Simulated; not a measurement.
The numbers below are computed, except where a source is named.
Pu, 94 electrons, occupied as [Rn] 5f4 7s2 7p2 (not the ground configuration). Code: a radial shooting solver on a logarithmic mesh with Libxc functionals. Model: scalar-relativistic Kohn-Sham, PBE, spin-unpolarised, spherical densities, finite nucleus; Fermi nuclear charge, rms radius 5.8948 fm.

Unscreened Slater integrals over Kohn-Sham orbitals (cm^-1).

F0(7p,7p): 41192
F2(7p,7p): 22505
F0(7p,7s): 46681
G1(7p,7s): 25765
F0(7p,5f): 53153
F2(7p,5f): 8734.2
G2(7p,5f): 2117.4
G4(7p,5f): 1913.9
F0(7p,6p): 52042
F2(7p,6p): 11996
G0(7p,6p): 1938.3
G2(7p,6p): 2697.2
F0(7s,7s): 56665
F0(7s,5f): 71410
G3(7s,5f): 4348.5
F0(7s,6p): 69130
G1(7s,6p): 6790.0
F0(5f,5f): 159830
F2(5f,5f): 79592
F4(5f,5f): 51906
F6(5f,5f): 38069
F0(5f,6p): 130700
F2(5f,6p): 59328
G2(5f,6p): 40026
G4(5f,6p): 29562
F0(6p,6p): 117010
F2(6p,6p): 64156

Derived for the open shells (J is the average intra-shell exchange parameter used in DFT+U). 5f: F4/F2 = 0.652, F6/F2 = 0.478, J = (286 F2 + 195 F4 + 250 F6)/6435 = 6589 cm^-1. 7p: J = F2/5 = 4501 cm^-1.

Time and hardware: the run behind this took 0.19 s of wall time on one thread (processor not recorded).
